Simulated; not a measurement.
Bk IV, 94 electrons, occupied as [Hg] 5f(up 4, down 4) 6p(up 3, down 3) (spins set by hand, not the high-spin state).

Calculated with a radial shooting solver on a logarithmic mesh with Libxc functionals: scalar-relativistic Kohn-Sham, PBE, spin-polarised, spherical densities, finite nucleus; Fermi nuclear charge, rms radius 5.82 fm (estimated from 0.836 A^(1/3) + 0.57 fm).

Energy parts (eV):
part                       energy
total                  -872030.46
kinetic                1048709.64
electron-nucleus      -2226084.77
Hartree                 319464.78
exchange-correlation    -14120.11

Orbitals (lengths in bohr, moments of r in powers of bohr; <r^-3> diverges for s and p1/2; r(max) is where P^2 peaks; r(90%) holds 90 % of the orbital's charge):
orbital  occ.  eigenvalue (eV)    r(max)  r(90%)  <r^-3>      <r^2>
1s          2        -132087.6  0.007360  0.0235       -  0.0002247
2s          2        -25236.51   0.04444  0.0828       -   0.003333
2p          6        -20570.09   0.03857  0.0819   59690   0.003069
3s          2        -6501.115    0.1262   0.201       -    0.02136
3p          6        -5221.358    0.1303   0.212   14780    0.02340
3d         10        -4197.667    0.1068   0.200    1561    0.01958
4s          2        -1728.046    0.2803   0.420       -    0.09742
4p          6        -1310.745    0.3021   0.460    3998     0.1153
4d         10        -921.1628    0.3047   0.487   389.0     0.1250
4f         14        -519.7528    0.2619   0.495   88.89     0.1202
5s          2        -414.2817    0.5743   0.847       -     0.4038
5p          6        -281.8796    0.6407   0.964    1004     0.5176
5d         10        -150.7227    0.7168    1.14   81.47     0.7040
6s          2         -82.2446     1.206    1.86       -      1.926
6p          6         -50.5631     1.450    2.33   162.0      2.953
5f          8         -31.8157    0.8891    1.84   9.501      1.625

The highest occupied level is 5f at -31.816 eV. Summed over all electrons, <r^2> = 49.75 bohr^2, which gives a Langevin (diamagnetic) susceptibility term of -39.4 x 10^-6 cm^3/mol. The electron density at the nucleus is 1.055e+07 e/bohr^3 (large components only). The density falls to 0.001 e/bohr^3 at r = 3.41 bohr.

Run time: the calculation behind this took 0.44 s (wall time) on one thread (processor not recorded).
